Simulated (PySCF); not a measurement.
PySCF job for C₂H₂BF₂N, SMILES [C@@H]1(B(C=N1)F)F, r2SCAN-D4/def2-SVP. Geometry: r2SCAN-D4/def2-SVP. The structure was generated by enumeration; whether it is a known compound was not checked.

```python
import numpy as np
from pyscf import gto, scf, dft, df
from pyscf.hessian import thermo

mol = gto.M(
    atom='''
    F     1.94045932   -0.08004548    0.00377984
    B     0.72304338    0.28209805    0.35408584
    C    -0.12533498    1.54667340    0.09175954
    N    -1.11017366    0.77328556   -0.27551528
    C    -0.65795965   -0.50314052    0.37154203
    F    -0.80455376   -1.59365971   -0.43144944
    H    -0.13275221    2.63135132   -0.07039352
    H    -1.23463131   -0.65269106    1.29778840
    ''',
    basis='def2-SVP',
    charge=0,
    spin=0,
    max_memory=1600,
    verbose=3,
)
mf = dft.RKS(mol, xc='r2scan').density_fit(auxbasis='def2-universal-jkfit')
mf.disp = 'd4'
mf.grids.level = 4
mf.conv_tol = 1e-11
mf.max_cycle = 100
mf.kernel()

# [left out here: the lines that compute and print the analytic Hessian (its translational invariance restored by hand, since the grid's response is missing), thermochemistry and intensities]
```

Log of the run:

```
converged SCF energy = -356.243229026723

WARN: MGGA Hessian is sensitive to dft grids. grids.level 4 may not be dense enough.


WARN: DFTD4 does not support analytical Hessian, using finite difference.


WARN: Mole.unit (angstrom) is changed to Bohr

Mode                                 0                   1                   2
Irrep
Freq [cm^-1]                      153.0487            202.9978            377.8199
Reduced mass [au]                   9.3883             11.6202              5.0667
Force const [Dyne/A]                0.1296              0.2821              0.4261
Char temp [K]                     220.2030            292.0686            543.5987
Normal mode                   x     y     z       x     y     z       x     y     z
       0   F                -0.10 -0.02 -0.08    0.05  0.11 -0.01   -0.02  0.07 -0.03
       1   B                -0.05  0.01  0.09    0.02 -0.02  0.01   -0.01 -0.03  0.12
       2   C                 0.01  0.03  0.09    0.02 -0.02  0.08    0.05 -0.05 -0.07
       3   N                 0.09  0.01 -0.09    0.08 -0.02 -0.07    0.06 -0.09  0.01
       4   C                -0.03  0.01  0.00   -0.00 -0.03 -0.05   -0.03 -0.04  0.10
       5   F                 0.08 -0.02  0.04   -0.13 -0.06  0.03   -0.03  0.07 -0.05
       6   H                 0.02  0.03  0.11    0.02 -0.01  0.15    0.11 -0.08 -0.31
       7   H                -0.15  0.07 -0.07    0.00  0.07 -0.03   -0.12 -0.08  0.04
Mode                                 3                   4                   5
Irrep
Freq [cm^-1]                      484.6027            595.7154            673.1516
Reduced mass [au]                   5.7296              7.4284              9.0468
Force const [Dyne/A]                0.7928              1.5532              2.4153
Char temp [K]                     697.2353            857.1018            968.5153
Normal mode                   x     y     z       x     y     z       x     y     z
       0   F                -0.00  0.07 -0.01   -0.09  0.00  0.03    0.05 -0.03 -0.04
       1   B                -0.05 -0.10 -0.01   -0.03  0.08  0.00    0.10  0.05  0.21
       2   C                 0.10 -0.03 -0.03    0.05  0.09 -0.05   -0.04  0.03 -0.06
       3   N                -0.05  0.12  0.05    0.06  0.03  0.07   -0.06  0.04  0.02
       4   C                -0.09 -0.01 -0.01    0.10 -0.07 -0.01   -0.02  0.02 -0.06
       5   F                 0.05 -0.07  0.01   -0.04 -0.09 -0.03   -0.02 -0.06 -0.01
       6   H                 0.28 -0.04 -0.04    0.04  0.07 -0.17   -0.09  0.04 -0.00
       7   H                -0.15 -0.03 -0.05    0.15 -0.10  0.01   -0.10 -0.00 -0.11
Mode                                 6                   7                   8
Irrep
Freq [cm^-1]                      817.4563            883.8914            948.1481
Reduced mass [au]                   3.5582              3.2571              1.8035
Force const [Dyne/A]                1.4009              1.4993              0.9553
Char temp [K]                    1176.1376           1271.7230           1364.1740
Normal mode                   x     y     z       x     y     z       x     y     z
       0   F                 0.08 -0.02 -0.01    0.04 -0.01 -0.01   -0.01 -0.00  0.00
       1   B                -0.00  0.04 -0.07   -0.01 -0.03  0.02    0.01  0.00  0.00
       2   C                -0.03  0.11  0.04   -0.08  0.03  0.06   -0.02 -0.02  0.09
       3   N                 0.07 -0.02  0.03   -0.05  0.10 -0.10    0.01 -0.05  0.04
       4   C                -0.13 -0.01  0.08    0.07 -0.10  0.08   -0.03  0.10 -0.12
       5   F                 0.01 -0.05 -0.03   -0.01  0.01 -0.01    0.01 -0.01  0.02
       6   H                -0.16  0.07 -0.26    0.28 -0.03 -0.38    0.21 -0.13 -0.64
       7   H                -0.35 -0.05 -0.06    0.09 -0.12  0.09    0.20  0.03  0.01
Mode                                 9                  10                  11
Irrep
Freq [cm^-1]                     1007.5807           1120.9881           1193.7967
Reduced mass [au]                   3.0031              1.8235              2.5149
Force const [Dyne/A]                1.7963              1.3501              2.1117
Char temp [K]                    1449.6843           1612.8523           1717.6077
Normal mode                   x     y     z       x     y     z       x     y     z
       0   F                -0.02 -0.01  0.00    0.00  0.00 -0.00   -0.03  0.01  0.01
       1   B                 0.05  0.20 -0.04    0.00 -0.03  0.02    0.04 -0.07 -0.02
       2   C                 0.04 -0.09  0.03    0.02  0.02 -0.00   -0.02 -0.04  0.02
       3   N                -0.05 -0.03 -0.03    0.00  0.00 -0.04   -0.01  0.02  0.01
       4   C                -0.02  0.02  0.05   -0.07  0.11  0.09    0.11  0.11  0.09
       5   F                -0.01 -0.03 -0.03    0.00 -0.06 -0.06   -0.01 -0.06 -0.06
       6   H                 0.47 -0.08  0.14   -0.09  0.03  0.10   -0.14 -0.06 -0.13
       7   H                -0.13 -0.02 -0.02    0.54 -0.14  0.43   -0.31  0.44 -0.13
Mode                                12                  13                  14
Irrep
Freq [cm^-1]                     1254.9960           1353.8422           1482.3484
Reduced mass [au]                   1.7544              1.2990              7.5581
Force const [Dyne/A]                1.6280              1.4028              9.7850
Char temp [K]                    1805.6598           1947.8775           2132.7693
Normal mode                   x     y     z       x     y     z       x     y     z
       0   F                -0.03  0.00  0.01    0.02 -0.01 -0.01   -0.08  0.02  0.02
       1   B                 0.07  0.06 -0.02   -0.04  0.05  0.02    0.22 -0.07 -0.05
       2   C                 0.07 -0.10  0.04    0.01 -0.03  0.00   -0.07  0.04 -0.01
       3   N                -0.01  0.08 -0.03    0.00  0.02  0.02    0.03  0.01  0.00
       4   C                -0.02 -0.04  0.00   -0.05 -0.10 -0.02   -0.07 -0.06 -0.00
       5   F                -0.00  0.01  0.01    0.02  0.01 -0.02    0.01  0.01  0.00
       6   H                -0.64 -0.16 -0.24   -0.07 -0.04 -0.04    0.17  0.07  0.04
       7   H                 0.02 -0.20  0.01    0.20  0.79  0.28    0.04  0.08  0.10
Mode                                15                  16                  17
Irrep
Freq [cm^-1]                     1551.7824           3101.4453           3178.6960
Reduced mass [au]                   8.6045              1.0878              1.0998
Force const [Dyne/A]               12.2077              6.1652              6.5470
Char temp [K]                    2232.6694           4462.2892           4573.4358
Normal mode                   x     y     z       x     y     z       x     y     z
       0   F                -0.01  0.00  0.00   -0.00  0.00  0.00   -0.00  0.00  0.00
       1   B                 0.04 -0.03  0.01    0.00  0.00 -0.00    0.00 -0.01  0.00
       2   C                 0.15  0.12  0.06    0.00 -0.00  0.00   -0.00  0.09 -0.01
       3   N                -0.14 -0.09 -0.05   -0.00 -0.00 -0.00   -0.00 -0.00 -0.00
       4   C                 0.01 -0.02 -0.00   -0.04 -0.01  0.07   -0.00 -0.00  0.00
       5   F                -0.00  0.01 -0.00    0.00  0.00  0.00    0.00  0.00 -0.00
       6   H                -0.07  0.12 -0.08   -0.00  0.04 -0.00    0.01 -0.94  0.14
       7   H                -0.05  0.11 -0.01    0.50  0.13 -0.80    0.02  0.00 -0.03
temperature 298.1500 [K]
pressure 101325.00 [Pa]
Rotational constants [GHz] 5.21510 3.87126 2.38571
Symmetry number 1
Zero-point energy (ZPE) 0.04643 [Eh]   121913.273 [J/mol]
                           tot       elec      trans        rot        vib
Entropy [J/mol/K]       308.261      0.000    164.706    110.054     33.501
Cv [J/mol/K]             72.303      0.000     12.472     12.472     47.360
Cp [J/mol/K]             80.618      0.000     20.786     12.472     47.360
Internal energy [J/mol]                      3718.434   3718.434 128033.575
Internal energy [Eh]   -356.19163  -356.24323
Enthalpy [J/mol]                             6197.391   3718.434 128033.575
Enthalpy [Eh]          -356.19069
Gibbs free energy [J/mol]                  -42909.679 -29094.294 118045.316
Gibbs free energy [Eh] -356.22569
static polarisability / bohr^3: [[37.9    2.321  2.745]
 [ 2.322 42.645 -1.316]
 [ 2.744 -1.315 27.315]]
largest difference of analytic and finite-field dipole derivatives / e: 0.0007981942898642735
mode   freq/cm-1   IR/(km/mol)   Raman/(A^4/amu)   depolarisation
   1      153.05        13.786             1.208            0.680
   2      203.00         0.324             0.689            0.746
   3      377.82         3.512             3.855            0.673
   4      484.60         7.804             1.437            0.748
   5      595.72         7.924             2.842            0.750
   6      673.15        14.025            13.931            0.151
   7      817.46        66.678             4.789            0.206
   8      883.89        19.217             3.579            0.443
   9      948.15        15.900             4.278            0.188
  10     1007.58        61.996             8.624            0.736
  11     1120.99        89.287             3.804            0.539
  12     1193.80        49.948             5.063            0.387
  13     1255.00        28.082             2.362            0.522
  14     1353.84        49.101             8.133            0.729
  15     1482.35       301.280             2.649            0.151
  16     1551.78        15.685            14.435            0.109
  17     3101.45        11.394           113.368            0.303
  18     3178.70         5.333           144.459            0.306
max |gradient| / (hartree/bohr): 0.00019624166871014568
APT charges: [-0.5332  0.9128  0.0162 -0.4994  0.5811 -0.5247  0.0552 -0.0104]
```

The calculation finished and met its thresholds.

Cost: around 15 core-minutes (rough).
